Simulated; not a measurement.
C$_{9}$H$_{10}$O$_{2}$, SMILES `CCc1cccc(C(=O)O)c1`, relaxed with RKS PBE0-D4/def2-TZVP in the Gaussian-basis code of the program from a PBE-D4/def2-SVP geometry. The force threshold is 0.005 eV/Å; the program also tests the step.

Total charge 0; spin multiplicity 1.

Start:

```xyz
21

C     0.475   -1.137   -2.726
C    -0.720   -1.165   -1.761
C    -0.348   -0.719   -0.364
C     0.104   -1.646    0.598
C     0.497   -1.230    1.880
C     0.447    0.126    2.223
C    -0.002    1.067    1.276
C    -0.046    2.501    1.684
O     0.288    2.925    2.778
O    -0.501    3.319    0.697
C    -0.395    0.641   -0.008
H     0.179   -1.466   -3.743
H     0.898   -0.115   -2.807
H     1.289   -1.804   -2.374
H    -1.528   -0.511   -2.153
H    -1.140   -2.192   -1.721
H     0.143   -2.716    0.335
H     0.841   -1.972    2.616
H     0.745    0.485    3.219
H    -0.481    4.220    1.085
H    -0.746    1.388   -0.735
```

```json
{"step": "1", "energy (eV)": "-13580.7390", "largest force (eV/Å)": "1.035", "largest move (Å)": "0.000"}
{"step": "2", "energy (eV)": "-13580.8488", "largest force (eV/Å)": "0.241", "largest move (Å)": "0.036"}
{"step": "3", "energy (eV)": "-13580.8568", "largest force (eV/Å)": "0.115", "largest move (Å)": "0.013"}
{"step": "4", "energy (eV)": "-13580.8569", "largest force (eV/Å)": "0.089", "largest move (Å)": "0.007"}
{"step": "5 (rejected)", "energy (eV)": "-13580.8568", "largest force (eV/Å)": "0.098", "largest move (Å)": "0.011"}
{"step": "6", "energy (eV)": "-13580.8572", "largest force (eV/Å)": "0.021", "largest move (Å)": "0.006"}
{"step": "7", "energy (eV)": "-13580.8573", "largest force (eV/Å)": "0.004", "largest move (Å)": "0.002"}
```

End:

```xyz
21

C     0.473   -1.128   -2.697
C    -0.717   -1.151   -1.743
C    -0.342   -0.708   -0.359
C     0.105   -1.625    0.589
C     0.494   -1.216    1.857
C     0.443    0.123    2.199
C    -0.003    1.051    1.264
C    -0.047    2.474    1.668
O     0.278    2.892    2.749
O    -0.492    3.288    0.693
C    -0.392    0.634   -0.004
H     0.181   -1.452   -3.698
H     0.891   -0.122   -2.774
H     1.269   -1.789   -2.345
H    -1.507   -0.502   -2.130
H    -1.133   -2.162   -1.702
H     0.145   -2.678    0.329
H     0.835   -1.948    2.580
H     0.738    0.471    3.181
H    -0.478    4.180    1.065
H    -0.742    1.368   -0.721
```

Run time 29 s (4 threads of an AMD EPYC 7R13 on a shared host and a share of an NVIDIA H100 80 GB); peak host memory 1 GiB.
